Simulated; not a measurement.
Reaction (hydrogenolysis of a C–F bond): `B[SiH2]C(F)Cl` + H₂ → `B[SiH2]CCl` + H–F

Computed with an electronic-structure code on PBE0-D4/def2-TZVP structures; ΔE is electronic, products minus reactants. CCSD(T)/CBS adds triple-zeta CCSD(T) − MP2 to the extrapolated MP2 energy (def2 sets, frozen cores). This one scheme is used for every species. Functionals use def2-TZVPP. B3LYP here is the variant with VWN-RPA as its local correlation; programs differ in this. Each species was taken in one conformer, which may not be the lowest. Close contacts that the SMILES don't draw, and that count in the energies: Cl···B 2.22 Å in `B[SiH2]CCl`.

CCSD(T)/CBS gives -1.23 eV.

Q: Another level gave -0.86 eV. Which?
A. SCS-MP2/def2-TZVPP
B. MP2/def2-TZVPP
C. HF/def2-TZVPP
D. B3LYP-D4/def2-TZVPP

A: C. HF/def2-TZVPP -0.86, B3LYP-D4 -1.04, SCS-MP2/def2-TZVPP -1.18, MP2/def2-TZVPP -1.31 eV.

Largest T1 diagnostic among the species: 0.012.

In def2-TZVPP, CCSD(T) changes the Hartree–Fock value by −0.34 eV (the triples alone add −0.03 eV) and MP2 changes it by −0.45 eV. From PBE to PBE0 (25 % exact exchange), in def2-TZVPP and without D4, ΔE moves by −0.07 eV.

CCSD(T)/CBS has its own doubt, a few kJ/mol and more with outer-core shells, so smaller differences from it don't rank the levels.

Wall-clock times of runs on species here (2 to 10 atoms): PBE0-D4/def2-TZVP vibrational analysis (3 runs), 0.15 s to 2.9 min each on 2 threads; CCSD(T)/def2-TZVPP single point (4 runs), 0.1 s to 2.3 min each on 2 to 4 threads. They ran on Arm Neoverse V1 or Arm Neoverse V2 (where recorded). Some hosts were shared, and the program was a development build.
